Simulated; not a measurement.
Molecular dynamics of C2H8BFN2

Input:

```yaml
crystal:
  periodic: [false, false, false]
  atoms:
    - { symbol: B, position_ang: [-0.737333, -0.667545, 1.004823] }
    - { symbol: C, position_ang: [-1.052167, -0.46088, -0.584538] }
    - { symbol: C, position_ang: [0.365064, 0.168272, -0.777621] }
    - { symbol: "N", position_ang: [0.863351, -0.472383, 0.625943] }
    - { symbol: "N", position_ang: [0.360438, 1.644359, -0.749678] }
    - { symbol: F, position_ang: [1.197793, -0.279095, -1.778735] }
    - { symbol: H, position_ang: [-1.03433, 0.24863, 1.674541] }
    - { symbol: H, position_ang: [-0.920403, -1.718254, 1.485584] }
    - { symbol: H, position_ang: [-1.841747, 0.225499, -0.909854] }
    - { symbol: H, position_ang: [-1.117093, -1.382624, -1.176844] }
    - { symbol: H, position_ang: [1.378814, -1.369865, 0.443303] }
    - { symbol: H, position_ang: [1.496114, 0.133169, 1.208051] }
    - { symbol: H, position_ang: [1.316509, 1.98099, -0.465357] }
    - { symbol: H, position_ang: [-0.287809, 1.920528, 0.029183] }
basis:
  gaussian: { orbitals: STO-3G }
hamiltonian:
  xc: r2scanh
  dispersion: d4
md:
  timestep: 2.5
  n_steps: 40
  ensemble: nvt_nose_hoover
  temperature: 500.0
  initial_velocities: maxwell_boltzmann
  seed: 280263
```

Command:

```bash
$ dft run input.yaml --threads 1 --pin off --max-ram 2048MiB --backend cpu --events-out ev --progress --plain --runs-dir out
```

It starts from a relaxed structure.

Output, in part (step lines, the closing report, with atoms numbered from 0):

```
md step     0: t =     0.00 fs  T =   500.0 K  F+E_penalty+E_count = -8461.37687491 eV  E_kin = 0.775560 eV  conserved = -8460.60131492 eV  (21 SCF iters)
[... lines left out ...]
Total energy: -8443.17100150 eV, -310.2808113182 hartree
Atom 0 at    -0.613690    -0.600128     0.709706 Å, force    -0.061979     1.790675    -2.565812 eV/Å
Atom 1 at    -1.005009    -0.186491    -0.955593 Å, force    -2.050755    -1.111187    -0.748697 eV/Å
Atom 2 at     0.544710    -0.032819    -1.298863 Å, force    -2.597788    -0.084426     0.573904 eV/Å
Atom 3 at     0.257978     0.539333     0.149911 Å, force     6.278836     0.668211     4.472011 eV/Å
Atom 4 at     0.769678     1.302933    -1.766013 Å, force     0.013677     0.919637    -0.850464 eV/Å
Atom 5 at     1.220340    -1.180043    -1.679159 Å, force     0.188577     1.115692     0.884322 eV/Å
Atom 6 at    -1.307378    -0.357406     1.587151 Å, force    -0.587974     0.139665     0.427499 eV/Å
Atom 7 at    -0.071723    -1.636051     0.552324 Å, force     0.136122     0.146561     0.408405 eV/Å
Atom 8 at    -1.487671     0.813534    -1.003517 Å, force    -0.206469    -0.983307    -0.796491 eV/Å
Atom 9 at    -1.559804    -1.004235    -1.469194 Å, force     0.348070     0.249967    -0.043591 eV/Å
Atom 10 at    13.987338    -5.578666     3.119239 Å, force    -0.000236     0.000132     0.000239 eV/Å
Atom 11 at     0.801955     1.486312     0.607117 Å, force    -1.607928    -3.008886    -1.792368 eV/Å
Atom 12 at     1.846582     1.384129    -1.686794 Å, force     0.147613     0.157397     0.031285 eV/Å
Atom 13 at   -14.947270    11.000552    33.240425 Å, force     0.000233    -0.000129    -0.000241 eV/Å
Dipole moment:     0.434225     0.271014    -0.103511 e Å
```

The steps, from the saved trajectory:

```csv
time (fs),T (K),potential energy less start (eV),conserved less start (meV/atom)
0.0,500,0.000,0.00
2.5,359,0.708,35.02
5.0,356,1.220,71.19
7.5,348,1.253,72.62
10.0,278,1.100,53.95
12.5,420,1.112,70.43
15.0,434,1.280,83.85
17.5,390,1.220,74.67
20.0,524,2.054,148.91
22.5,1977,3.966,446.25
25.0,528,6.177,443.81
27.5,290,6.669,452.62
30.0,865,5.804,454.53
32.5,2617,3.170,461.05
35.0,12948,11.095,2183.51
37.5,77251,9.337,9589.08
40.0,62251,9.602,9582.40
42.5,48146,9.938,9578.80
45.0,39190,10.439,9582.70
47.5,32362,10.781,9581.94
50.0,26475,11.003,9582.06
52.5,21560,11.096,9584.39
55.0,17654,10.993,9582.70
57.5,14593,10.822,9580.42
60.0,12158,10.801,9587.19
62.5,10281,10.597,9588.23
65.0,8803,10.301,9585.84
67.5,7610,10.156,9594.14
70.0,6637,10.132,9610.80
72.5,5912,9.708,9607.25
75.0,5294,9.782,9636.48
77.5,4901,10.702,9740.11
80.0,4532,11.392,9821.75
82.5,3704,11.257,9782.41
85.0,3890,9.033,9699.86
87.5,17127,17.717,11948.27
90.0,67998,17.621,18495.34
92.5,51894,19.583,18693.60
95.0,37380,21.250,18689.26
97.5,28604,20.535,18687.71
100.0,23044,18.206,18651.33
```

The run went to its last step. The conserved energy changed by up to 19000 meV per atom, so the integration failed: the time step of 2.5 fs is too long for the fastest motions that this run met, and the later frames carry no physical meaning.

Parted: N4–H11 1.05 → 15.32 Å, N5–H14 1.05 → 39.58 Å. Joined: C2–N4 2.27 → 1.83 Å. It ends as C2H6BFN2 + H + H. Pairs count as bonded within 1.25 times the sum of covalent radii (0.12 Å more for H–H).

Last frame:

```xyz
14
Properties=species:S:1:pos:R:3
B -0.614 -0.600 0.710
C -1.005 -0.186 -0.956
C 0.545 -0.033 -1.299
N 0.258 0.539 0.150
N 0.770 1.303 -1.766
F 1.220 -1.180 -1.679
H -1.307 -0.357 1.587
H -0.072 -1.636 0.552
H -1.488 0.814 -1.004
H -1.560 -1.004 -1.469
H 13.987 -5.579 3.119
H 0.802 1.486 0.607
H 1.847 1.384 -1.687
H -14.947 11.001 33.240
```

Time of the run: 3 min on 1 thread of Arm Neoverse V2, with other jobs on the host, peak memory 0.13 GiB.
